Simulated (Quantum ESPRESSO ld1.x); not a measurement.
Values are calculated unless marked as measured or tabulated.
Problem. The table gives one normalised radial function P(r) = r R(r) (large component) of Pa61+ in [Ar] 3d10 4s2 (r in bohr). Code: ld1.x of Quantum ESPRESSO 7.5. Model: Dirac Kohn-Sham, revPBE, spin-unpolarised, spherical densities, point nucleus.

r	P
0.001115	0.0257
0.001406	0.0393
0.001788	0.0608
0.002254	0.0922
0.002866	0.1411
0.003614	0.2113
0.004558	0.3139
0.005794	0.4671
0.007307	0.6764
0.009216	0.9627
0.01172	1.3554
0.01477	1.8347
0.01863	2.3993
0.02369	3.0258
0.02987	3.5832
0.03797	3.9724
0.04789	4.0236
0.06039	3.6628
0.07678	2.8887
0.09682	1.9395
0.1221	1.0585
0.1552	0.4309
0.1958	0.1300
0.2469	0.0261
0.3138	0.0029
0.3958	0.0002
0.5032	0.0000
0.6345	0.0000
0.8002	0.0000

Which n and l does it have? It may be an empty orbital.

Solution. n = 2, l = 1: the number of nodes gives n - l - 1 = 0, the rise at small r points to l (this Dirac orbital starts as r^gamma with gamma = sqrt((l + 1)^2 - (Z/c)^2) = 1.89; the j = 3/2 orbital of l + 1 starts with the same power, but with a smaller coefficient, and then steepens), and the extent must fit the shell. The curve is that of 2p3/2; the two j differ most near the nucleus, where j = l - 1/2 has the larger amplitude, and in heavy atoms j = l - 1/2 is also the more compact. 2p3/2: eigenvalue -20287 eV, 0 radial nodes, <r> = 0.0565 bohr, 90 % of the charge inside 0.0918 bohr.

Cost: the run behind this took 1.6 s of wall time on one thread (processor not recorded).
